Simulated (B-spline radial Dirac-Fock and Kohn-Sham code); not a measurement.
**Magnetic form factor of the 4d shell of Ra⁴⁹⁺**

System: Ra⁴⁹⁺, configuration [Kr] 4d3.

Input of the calculation (task.json; shells as n, l, electrons):

```json
{"items": [{
  "Z": 88,
  "q": 49,
  "cfg": [[1, 0, 2], [2, 0, 2], [2, 1, 6], [3, 0, 2], [3, 1, 6], [3, 2, 10], [4, 0, 2], [4, 1, 6], [4, 2, 3]],
  "A": 226,
  "rrms": 5.7211,
  "do": ["scatter"],
  "s": [0.0, 0.05, 0.1, 0.15, 0.2, 0.25, 0.3, 0.35, 0.4, 0.45, 0.5, 0.6, 0.7, 0.8, 0.9, 1.0, 1.1, 1.2, 1.4, 1.6, 1.8, 2.0, 2.5, 3.0, 3.5, 4.0, 5.0, 6.0],
  "pz": [0, 0.1, 0.2, 0.3, 0.4, 0.5, 0.6, 0.8, 1.0, 1.2, 1.4, 1.6, 1.8, 2.0, 2.5, 3.0, 4.0, 5.0, 7.0, 10.0, 15.0, 20.0, 30.0, 40.0, 60.0, 100.0],
  "hv_scatter": [1000, 5000, 8047.8, 17479.3, 30000, 50000, 100000, 1000000]
}]}
```

Launch: `python xray_run.py task.json out`

Model: Dirac-Fock orbitals of the configuration average with a finite nucleus. Program: a radial finite-basis atomic code. ⟨j_K⟩ is the integral of the 4d radial density with the spherical Bessel function j_K(4πsr), s = sin θ/λ.

| s (Å⁻¹) | ⟨j0⟩ | ⟨j2⟩ | ⟨j4⟩ |
| --- | --- | --- | --- |
| 0 | 1.0000 | 0.0000 | 0.0000 |
| 0.05 | 0.9978 | 0.0009 | 0.0000 |
| 0.1 | 0.9910 | 0.0036 | 0.0000 |
| 0.15 | 0.9799 | 0.0080 | 0.0000 |
| 0.2 | 0.9646 | 0.0141 | 0.0001 |
| 0.25 | 0.9451 | 0.0217 | 0.0002 |
| 0.3 | 0.9218 | 0.0308 | 0.0003 |
| 0.35 | 0.8949 | 0.0412 | 0.0006 |
| 0.4 | 0.8647 | 0.0527 | 0.0011 |
| 0.45 | 0.8315 | 0.0651 | 0.0017 |
| 0.5 | 0.7958 | 0.0782 | 0.0025 |
| 0.6 | 0.7180 | 0.1059 | 0.0049 |
| 0.7 | 0.6345 | 0.1341 | 0.0086 |
| 0.8 | 0.5486 | 0.1610 | 0.0137 |
| 0.9 | 0.4631 | 0.1853 | 0.0203 |
| 1 | 0.3809 | 0.2057 | 0.0284 |
| 1.1 | 0.3041 | 0.2212 | 0.0379 |
| 1.2 | 0.2347 | 0.2315 | 0.0484 |
| 1.4 | 0.1222 | 0.2352 | 0.0713 |
| 1.6 | 0.0471 | 0.2187 | 0.0938 |

Radial moments of the shell: ⟨r²⟩ = 0.1222, ⟨r⁴⟩ = 0.02173, ⟨r⁶⟩ = 0.005049 in powers of bohr.
